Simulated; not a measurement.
Numerical settings for neutral curium, [Rn] 5f7 6d1 7s2. Calculated with a radial shooting solver on a logarithmic mesh with Libxc functionals: scalar-relativistic Kohn-Sham, BLYP, spin-polarised, spherical densities, finite nucleus; open shells are filled with parallel spins first (spin-orbit coupling, left out, can overturn this in heavy ions); Fermi nuclear charge, rms radius 5.8153 fm. The defaults (mesh step 0.008 in ln r, mesh end at 40 bohr or more with all orbitals vanishing there, Anderson mixing 0.5 over 9 steps, residual threshold near 1e-9 with the energy settled to 1e-9 hartree or 1e-11 of itself, here a cap of 69 iterations) give E = -31200.822 hartree and 6d at -2.229 eV in 16 iterations. Run on one thread of a shared host, so times are rough (Arm Neoverse N1): 0.48 s of CPU time, 0.48 s wall, 16 iterations on 2440 mesh points. Changes against that run (0 stands for a change within the tolerance of the run):

| setting | iterations | converged | E (mhartree) | e(6d) (meV) | CPU (s) |
|---|---|---|---|---|---|
| mesh step in ln r 0.05 | 15 | yes | +0.448 | -0.0108 | 0.11 |
| mesh step in ln r 0.12 | 2 | no | diverged | - | 0.01 |
| mesh step in ln r 0.2 | 4 | no | diverged | - | 0.03 |
| mesh end (bohr) 12 | 16 | yes | +0.302 | +27.8 | 0.45 |
| mesh end (bohr) 5 | 15 | level above zero | +315 | +4.54e+03 | 0.38 |
| residual threshold 0.01 | 10 | yes | 0 | +0.307 | 0.36 |
| residual threshold 0.1 | 10 | yes | 0 | +0.307 | 0.36 |
| mixing 0.05 | 34 | yes | 0 | 0 | 0.95 |
| linear mixing, mixing 0.05 | 69 | no | -61.5 | -63.2 | 1.9 |
| linear mixing, mixing 0.8 | 69 | no | +1.5e+04 | -7.73e+04 | 3.4 |
| mixing history 2 | 23 | yes | 0 | 0 | 0.63 |
| iteration cap 3 | 3 | no | -368 | -794 | 0.13 |

Settled on a wrong energy, with an occupied level pushed above zero by the early mesh end: mesh end (bohr) 5 (+0.315 hartree). Apart from these: no run marked as converged misses the energy by more than 1 mhartree. A mesh that ends early acts as a hard wall.
